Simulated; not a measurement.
Numerical settings for the uranium ion U2+, [Rn] 5f4. All-electron calculation, scalar-relativistic Kohn-Sham, LDA (Slater exchange, Perdew-Wang correlation), spin-polarised, spherical densities, finite nucleus; open shells are filled with parallel spins first (spin-orbit coupling, left out, can overturn this in heavy ions); Fermi nuclear charge, rms radius 5.8571 fm. Program: a radial shooting solver on a logarithmic mesh with Libxc functionals. The defaults (mesh step 0.008 in ln r, mesh end at 40 bohr or more with all orbitals vanishing there, Anderson mixing 0.5 over 9 steps, residual threshold near 1e-9 with the energy settled to 1e-9 hartree or 1e-11 of itself, here a cap of 85 iterations) give E = -27946.917 hartree and 5f at -14.282 eV in 15 iterations. Run on one thread of a shared host, so times are rough (Arm Neoverse N1): 0.41 s of CPU time, 0.41 s wall, 15 iterations on 2299 mesh points. Changes against that run (0 stands for a change within the tolerance of the run):

setting,iterations,converged,E (mhartree),e(5f) (meV),CPU (s)
mesh step in ln r 0.2,4,no,diverged,-,0.03
mesh step in ln r 0.12,4,no,diverged,-,0.02
mesh step in ln r 0.03,15,yes,+0.0254,0,0.14
residual threshold 1e-05,12,yes,0,+0.00902,0.37
residual threshold 1e-16,85,no,0,0,0.98
mixing 0.01,32,yes,0,0,0.75
"linear mixing, mixing 0.2",85,no,0,0,1.7
"linear mixing, mixing 0.5",30,yes,0,0,0.66
mixing history 3,16,yes,0,0,0.42
iteration cap 2,2,no,+1.58e+03,-1.79e+04,0.08

No run marked as converged misses the energy by more than 1 mhartree. A mesh that ends early acts as a hard wall.
